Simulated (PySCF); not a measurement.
# Nuclear quadrupole coupling in `CN([SiH3])Cc1ccncc1`

Compound: C7H12N2Si.
SMILES with atom numbers: `[CH3:1][N:2]([SiH3:3])[CH2:4][c:5]1[cH:6][cH:7][n:8][cH:9][cH:10]1` (hydrogens: H11, H12, H13 on C1; H14, H15, H16 on Si3; H17, H18 on C4; H19 on C6; H20 on C7; H21 on C9; H22 on C10)

Structure used (PBE0-D3(BJ)/def2-SVP), in Å, numbered top down from 1:
```xyz
22
C7H12N2Si angstrom
C     -1.5707   -1.0669    0.8645
N     -1.3659    0.0594   -0.0179
Si    -2.6815    1.1299   -0.4056
C     -0.2250   -0.0648   -0.8902
C      1.1062    0.0222   -0.1763
C      1.2656    0.8047    0.9684
C      2.5235    0.8839    1.5629
N      3.6006    0.2526    1.1013
C      3.4476   -0.4948    0.0117
C      2.2335   -0.6464   -0.6565
H     -1.7818   -2.0060    0.3148
H     -2.4174   -0.8760    1.5411
H     -0.6811   -1.2435    1.4936
H     -3.6862    0.5760   -1.3767
H     -2.0944    2.3623   -1.0112
H     -3.4112    1.4454    0.8591
H     -0.2534   -1.0096   -1.4709
H     -0.2542    0.7471   -1.6386
H      0.4074    1.3349    1.3875
H      2.6647    1.4931    2.4636
H      4.3419   -1.0129   -0.3545
H      2.1697   -1.2840   -1.5428
```

Field gradients from the PBE0/pcSseg-1 density (PySCF, non-relativistic), principal values in atomic units, ordered |Vxx| ≤ |Vyy| ≤ |Vzz|:

```csv
atom,Vxx,Vyy,Vzz
N2,0.3753,0.7696,-1.1449
N8,0.3638,0.7634,-1.1273
```

Q: Find the asymmetry η = (Vxx − Vyy)/Vzz and the couplings χ = eQV/h (234.96 MHz × Q in barn × V in au), with Q(14N) = 0.02044 b.

A: 
| atom | environment | nucleus | η | χzz (MHz) | χxx (MHz) | χyy (MHz) |
| --- | --- | --- | --- | --- | --- | --- |
| N2 | silicon-bound nitrogen | 14N | 0.34 | -5.50 | 1.80 | 3.70 |
| N8 | pyridine-type nitrogen | 14N | 0.35 | -5.41 | 1.75 | 3.67 |

The tensor is traceless: Vxx + Vyy + Vzz = 0.

Q: What is Vzz at N8 in SI units (1 au = 9.71736 × 10²¹ V/m²)?

A: -1.1273 au = -10.954 × 10²¹ V/m².

Q: What couplings would deuterons (Q(2H) = 0.00286 b) have in place of the hydrogens, at this geometry?

A: 
```csv
atom,bonded to,bond length (Å),Vzz (au),η,χzz (kHz)
H11,C1,1.108,0.2744,0.06,184
H12,C1,1.100,0.2863,0.08,192
H13,C1,1.104,0.2788,0.06,187
H14,Si3,1.503,0.1328,0.03,89
H15,Si3,1.493,0.1390,0.06,93
H16,Si3,1.494,0.1389,0.05,93
H17,C4,1.109,0.2689,0.06,181
H18,C4,1.105,0.2757,0.08,185
H19,C6,1.092,0.3024,0.04,203
H20,C7,1.097,0.2934,0.06,197
H21,C9,1.097,0.2935,0.06,197
H22,C10,1.094,0.3020,0.07,203
```

Geometry: PBE0-D3(BJ)/def2-SVP, one conformer, isolated molecule. With so small a basis the couplings can be 20 % off.

A run of the PBE0/pcSseg-1 NMR shielding calculation behind this (22 atoms in its input) needed 51 s (wall time) on one thread of Arm Neoverse V1, with a peak memory of 1.3 GiB. The host was shared with other jobs.
